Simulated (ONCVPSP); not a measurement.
**Scattering properties, ONCV potential for radium (Ra)**

ONCVPSP 4.0.1 input, shortened (lines: element, Z, core and valence counts, functional; n l f; lmax; l rc ep ncon nbas qcut; lloc lpopt rc5 dvloc0; l nproj debl; icmod fcfact rcfact), PBE, scalar-relativistic:

```
  Ra 88.00   13    3        4      upf
    1    0    2.00
    2    0    2.00
    2    1    6.00
    3    0    2.00
    3    1    6.00
    3    2   10.00
    4    0    2.00
    4    1    6.00
    4    2   10.00
    4    3   14.00
    5    0    2.00
    5    1    6.00
    5    2   10.00
    6    0    2.00
    6    1    6.00
    7    0    2.00
    2
    0    2.70    0.00    4    8    3.60
    1    2.00    0.00    4    8    4.40
    2    2.00    0.03    3    6    5.50
    2    5    2.00    0.00
    0    2    2.90
    1    2    3.70
    2    0    2.40
    3    5.50    1.65
```

The phase is arctan(r·R′/R) of the radial function R(r), unwrapped; energies in Ha, scanned from -3 to 5 Ha. A pole is an energy at which the radial function vanishes at the test radius. The pseudo phase is shifted by a multiple of π to meet the all-electron one at the reference energy, and phase errors are pseudo minus all-electron; the curves can meet again beyond the range given. Levels narrower than the energy grid can be missing from the lists of poles.

```
channel  radius (bohr)  reference energy (Ha)  poles, all-electron      poles, pseudo  unbroken range about the reference energy with phases within 0.05 rad  phase error 1 Ha above the reference energy (rad)
      s           2.75                  -0.12          -1.13, 2.47  -1.13, 2.07, 3.40                                                              below 2.1                                             -0.010
      p           2.02                  -0.61                 1.27               1.27                                                              below 4.5                                             -0.000
      d           2.02                   0.03          -2.45, 3.39               2.27                                                            -1.3 to 0.6                                             -0.074
```

Phases in the p channel:

```
E (Ha)  all-electron  pseudo
 -2.98         1.216   1.213
 -2.76         1.183   1.180
 -2.54         1.141   1.138
 -2.32         1.085   1.082
 -2.10         1.009   1.006
 -1.88         0.899   0.896
 -1.66         0.731   0.728
 -1.44         0.463   0.460
 -1.22         0.056   0.054
 -1.00        -0.420  -0.420
 -0.78        -0.798  -0.798
 -0.56        -1.041  -1.041
 -0.34        -1.195  -1.195
 -0.12        -1.298  -1.298
  0.10        -1.371  -1.371
  0.32        -1.426  -1.426
  0.54        -1.469  -1.470
  0.76        -1.505  -1.505
  0.98        -1.535  -1.536
  1.20        -1.562  -1.563
  1.42        -1.587  -1.587
  1.64        -1.610  -1.611
  1.86        -1.633  -1.633
  2.08        -1.656  -1.656
  2.30        -1.680  -1.680
  2.52        -1.706  -1.706
  2.74        -1.735  -1.735
  2.96        -1.769  -1.769
  3.18        -1.810  -1.810
  3.40        -1.863  -1.863
  3.62        -1.934  -1.935
  3.84        -2.038  -2.040
  4.06        -2.202  -2.209
  4.28        -2.483  -2.505
  4.50        -2.955  -3.007
  4.72        -3.518  -3.586
  4.94        -3.921  -3.978
```

Cost: the ONCVPSP run behind this needed 3.9 s of wall time on one thread (processor not recorded). The command was `oncvpsp.x < Ra.dat > Ra.out`.
